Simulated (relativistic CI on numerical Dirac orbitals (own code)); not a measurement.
**Rn³²⁺: q coefficients and field-shift factors**

Method of calculation: Dirac-Coulomb-Breit CI, separate exchange-only KLI orbitals for each configuration, derivatives by finite differences, unscaled Slater integrals, QED left out (own radial code, finite nucleus).

Configurations in the expansion (outside the closed core [Ar] 3d10 4p6 4d10): 4s2 4f8, 4s 4f9, 4f10. Levels of other configurations are missing.

With x = (α/α₀)² − 1 an excitation energy changes as ω = ω₀ + qx; K = 2q/ω₀ is the relative enhancement. Terms are leading LS components, so labels can repeat. The field-shift factor is F = δν/δ⟨r²⟩ for the transition from the lowest level.

Lowest level 4s2 4f8 7F_6.

```
        Level  ω₀ (cm⁻¹)  q (cm⁻¹)      K  F (GHz/fm²)
 4s2 4f8 5D_4    16794.0     -9652  -1.15       -0.354
 4s2 4f8 7F_5    35552.9     50320   2.83         3.69
 4s2 4f8 7F_2    41451.2      9778  0.472         1.23
 4s2 4f8 7F_3    47976.9     50320    2.1         3.87
 4s2 4f8 7F_0    58708.6     42550   1.45         3.53
 4s2 4f8 7F_1    60864.4     60680   1.99          4.7
 4s2 4f8 7F_6    62798.1      9565  0.305         1.62
 4s2 4f8 7F_4    80897.5     34410  0.851         3.44
4s2 4f8 5L_10    84696.6     27220  0.643          3.2
 4s2 4f8 5H_7    90365.8     25100  0.555         3.08
 4s2 4f8 5D_4    94687.8     75930    1.6         6.24
 4s2 4f8 5H_5    98802.1     38690  0.783         4.02
 4s2 4f8 3K_8   100114.9     30490  0.609          3.6
 4s2 4f8 5L_9   103658.8     38270  0.738         4.17
 4s2 4f8 5G_3   105481.2     41160   0.78         4.27
 4s2 4f8 7F_2   106418.0     67210   1.26         5.86
 4s2 4f8 5H_6   110490.1     43330  0.784         4.52
 4s2 4f8 5G_2   115419.8     47370  0.821          4.8
 4s2 4f8 5G_5   115484.4     28600  0.495         3.67
 4s2 4f8 3H_6   122409.5     61360      1         5.83
 4s2 4f8 5I_7   122917.4     35940  0.585          4.3
 4s2 4f8 1S_0   128043.3     67270   1.05          6.2
 4s2 4f8 5F_4   130148.3     51820  0.796         5.34
```

At this charge energies of transitions that change n are usually good to better than 1 %, and those within a shell (Δn = 0) to a few per cent. Terms inside the open d or f shell come out 10 to 20 % too wide with unscaled integrals.
